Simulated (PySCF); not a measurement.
From a computed spectrum to the compound

A species of 5 atoms with charge 1 has these harmonic modes (PBE0, small Gaussian bases with core potentials, PySCF 2.14.0):

```
cm⁻¹  km/mol  symmetry
  54     7.5        a1
 119     0.0        a2
 122     7.5        b1
 122     1.0        b2
 176     6.5        a1
 454   212.4        b2
 456    55.6        a1
2061  1218.4        b2
2088   377.2        a1
```

**Question.** Which species is it, and in which structure?

**Answer.** [La(NC)2]+ (singlet):
```xyz
5

La    0.0000    0.0000   -0.4388
N     1.8375    0.0000    0.8470
C     2.8042    0.0000    1.5514
N    -1.8375    0.0000    0.8470
C    -2.8042    0.0000    1.5514
```
Ideal gas at 298.15 K and 1 bar: S = 359.5 J/(mol K), Cp = 85.0 J/(mol K), H − H(0 K) = 20.5 kJ/mol (rigid rotor, harmonic modes, spin degeneracy alone; the modes under 60 cm⁻¹ make these uncertain). 
 Other answers can fit too; this one was computed.

The PySCF run behind this (5 atoms in its input) took 33 s of wall time on 2 threads of Arm Neoverse V1. The host was shared with other jobs.
